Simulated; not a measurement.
## Molecular dynamics of H17O8F

Input:

```yaml
accuracy: low
crystal:
  lattice:
    - [6.495065, 0.0, 0.0]
    - [0.0, 6.495065, 0.0]
    - [0.0, 0.0, 6.495065]
  atoms:
    - { symbol: O, position: [0.88567449, 0.12966626, 0.31128081] }
    - { symbol: H, position: [0.79168609, 0.21280117, 0.23052397] }
    - { symbol: H, position: [0.80137614, 0.01962367, 0.37019613] }
    - { symbol: O, position: [0.20993974, 0.93642764, 0.12256716] }
    - { symbol: H, position: [0.08356018, 1.00282314, 0.17379443] }
    - { symbol: H, position: [0.17856198, 0.9003493, -0.01834613] }
    - { symbol: O, position: [0.22309376, 0.16050195, 0.59230782] }
    - { symbol: H, position: [0.10060222, 0.1707933, 0.50550719] }
    - { symbol: H, position: [0.30639175, 0.05887257, 0.52206159] }
    - { symbol: O, position: [0.77995971, 0.90112107, 0.89178522] }
    - { symbol: H, position: [0.68699985, 1.00848619, 0.93991631] }
    - { symbol: H, position: [0.74150099, 0.86359946, 0.75107593] }
    - { symbol: O, position: [0.51626881, 0.22705624, 1.08097883] }
    - { symbol: H, position: [0.45220145, 0.327388, 0.98785529] }
    - { symbol: H, position: [0.40512246, 0.12670202, 1.10391482] }
    - { symbol: O, position: [0.71877596, 0.78093855, 0.48800401] }
    - { symbol: H, position: [0.59029614, 0.71356107, 0.4383362] }
    - { symbol: H, position: [0.8271351, 0.69953835, 0.42652377] }
    - { symbol: O, position: [0.26736594, 0.50872553, 0.86757873] }
    - { symbol: H, position: [0.25739985, 0.43447098, 0.7374148] }
    - { symbol: H, position: [0.13075069, 0.50293425, 0.92745401] }
    - { symbol: O, position: [0.38122334, 0.59969455, 0.3476199] }
    - { symbol: H, position: [0.313836, 0.68961288, 0.2483571] }
    - { symbol: H, position: [0.41725992, 0.47487563, 0.27356901] }
    - { symbol: F, position: [0.88460525, 0.59356163, 0.0834983] }
    - { symbol: H, position: [0.83186408, 0.7179784, 0.0115394] }
basis:
  ecutwfc: 500.0
kpoints:
  mp_grid: { grid: [1, 1, 1] }
hamiltonian:
  xc: r2scan
  dispersion: d3bj
scf:
  occupations: { method: fermi_dirac, width: 0.02 }
  lower_state_search: "off"
md:
  timestep: 0.5
  n_steps: 80
  ensemble: nvt_langevin
  temperature: 350.0
  initial_velocities: maxwell_boltzmann
  seed: 114542
  friction: 0.02
```

Command:

```bash
$ dft run input.yaml --threads 1 --pin off --max-ram 3072MiB --backend cpu --events-out ev --progress --plain --runs-dir out
```

It starts from a partly relaxed structure (largest force component 0.32 eV/Å).

Output, in part (step lines):

```
md step     0: t =     0.00 fs  T =   336.5 K  F+E_penalty+E_count = -5633.36548514 eV  E_kin = 1.131025 eV  (9 SCF iters)
md step     1: t =     0.50 fs  T =   321.0 K  F+E_penalty+E_count = -5633.33600914 eV  E_kin = 1.078639 eV  (7 SCF iters)
md step     2: t =     1.00 fs  T =   295.8 K  F+E_penalty+E_count = -5633.24640582 eV  E_kin = 0.994014 eV  (7 SCF iters)
md step     3: t =     1.50 fs  T =   270.6 K  F+E_penalty+E_count = -5633.13317582 eV  E_kin = 0.909345 eV  (7 SCF iters)
md step     4: t =     2.00 fs  T =   235.6 K  F+E_penalty+E_count = -5633.04389515 eV  E_kin = 0.791743 eV  (7 SCF iters)
md step     5: t =     2.50 fs  T =   229.6 K  F+E_penalty+E_count = -5633.00571538 eV  E_kin = 0.771492 eV  (5 SCF iters)
md step     6: t =     3.00 fs  T =   224.2 K  F+E_penalty+E_count = -5633.01012184 eV  E_kin = 0.753430 eV  (6 SCF iters)
md step     7: t =     3.50 fs  T =   234.3 K  F+E_penalty+E_count = -5633.03258732 eV  E_kin = 0.787557 eV  (6 SCF iters)
[... lines left out ...]
```

The steps, from the saved trajectory:

```
time (fs)  T (K)  potential energy less start (eV)
      0.0    337                             0.000
      1.0    296                             0.119
      2.0    236                             0.322
      3.0    224                             0.355
      4.0    254                             0.327
      5.0    220                             0.421
      6.0    201                             0.560
      7.0    196                             0.607
      8.0    233                             0.499
      9.0    254                             0.411
     10.0    232                             0.535
     11.0    179                             0.686
     12.0    212                             0.620
     13.0    248                             0.597
     14.0    203                             0.770
     15.0    173                             0.917
     16.0    183                             0.900
     17.0    218                             0.769
     18.0    256                             0.700
     19.0    245                             0.799
     20.0    239                             0.759
     21.0    323                             0.571
     22.0    315                             0.587
     23.0    238                             0.758
     24.0    219                             0.863
     25.0    238                             0.835
     26.0    248                             0.747
     27.0    268                             0.724
     28.0    229                             0.815
     29.0    260                             0.746
     30.0    306                             0.576
     31.0    274                             0.631
     32.0    206                             0.842
     33.0    175                             0.953
     34.0    213                             0.861
     35.0    258                             0.713
     36.0    247                             0.705
     37.0    217                             0.822
     38.0    238                             0.799
     39.0    249                             0.698
     40.0    257                             0.729
```

All steps were run. The mean temperature of the second half is 29 % below the set value. A run of 0.04 ps of so small a system gives no equilibrium averages. Limits of this set-up: coarse k mesh, low accuracy level.

Mean squared displacements from the first frame to the last, about the centre of mass: O 0.02 Å², H 0.07 Å², F 0.02 Å².

Last frame:

```xyz
26
Lattice="6.4951 0.0000 0.0000 0.0000 6.4951 0.0000 0.0000 0.0000 6.4951" Properties=species:S:1:pos:R:3
O 5.835 0.940 1.971
H 5.061 1.356 1.514
H 5.394 0.139 2.365
O 1.366 6.078 0.745
H 0.600 6.627 1.048
H 1.057 5.795 -0.119
O 1.516 0.980 3.921
H 0.693 0.995 3.432
H 2.200 0.801 3.291
O 5.003 5.870 5.727
H 4.237 6.457 5.844
H 4.794 5.484 4.880
O 3.483 1.539 7.172
H 3.206 2.185 6.518
H 2.749 0.931 7.206
O 4.505 5.020 3.170
H 3.721 4.574 2.856
H 5.308 4.516 2.856
O 1.638 3.520 5.577
H 1.505 2.774 4.976
H 0.906 3.639 6.160
O 2.397 3.963 2.136
H 1.714 4.549 1.772
H 2.675 3.320 1.469
F 5.782 4.004 0.617
H 5.275 4.676 0.201
```

Time of the run: 12 min on 1 thread of Arm Neoverse V2 (shared host), peak memory 0.6 GiB.
